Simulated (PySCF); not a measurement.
# 17O chemical shifts

One conformer, no solvent model, non-relativistic Hamiltonian, rapidly exchanging positions averaged. σ from GIAO-PBE0/pcSseg-1; structure optimised with GFN2-xTB; PySCF 2.14.0 with density-fitted response routines.

Shieldings were converted by a linear fit to measured shifts: 17O (scatter 10.7 ppm rms, 12.2 ppm with the 3 outliers that the fit left out vs liquid water, solution or neat liquid). Occasional misses reach two or three times the rms, and more in compound classes unlike the fitted ones.

**Question.** Give the 17O shifts of `CO[C@@H]1[SiH2]C=C1CC[SiH3]`, `C=C1CCC[Si@]1([SiH3])OC`.

**Answer.** 
```
                   compound             environment  δ (ppm)
CO[C@@H]1[SiH2]C=C1CC[SiH3]            ether oxygen     -4.4
    C=C1CCC[Si@]1([SiH3])OC  oxygen bonded to C, Si    -26.3
```

**Question.** Order these by 17O shift, lowest first.
A. OCC[C@@H]1C[SiH2]C=C1[SiH3]
B. O=C1C=CC=CC1=O
C. O=C([Si@H]([SiH3])[SiH2][SiH3])C(F)(F)F

**Answer.** A (-6.5 ppm, alcohol oxygen), B (672.8 ppm, ketone oxygen), C (726.0 ppm, carbonyl oxygen).

Timing: 5 timed runs behind this (PBE0/pcSseg-1 NMR shielding; inputs of 12 to 23 atoms) took 22 s to 1.9 min of wall time each (median 96 s), on one thread of various Arm Neoverse and Intel Xeon processors (where recorded). Some hosts were shared with other jobs, which can slow a run.
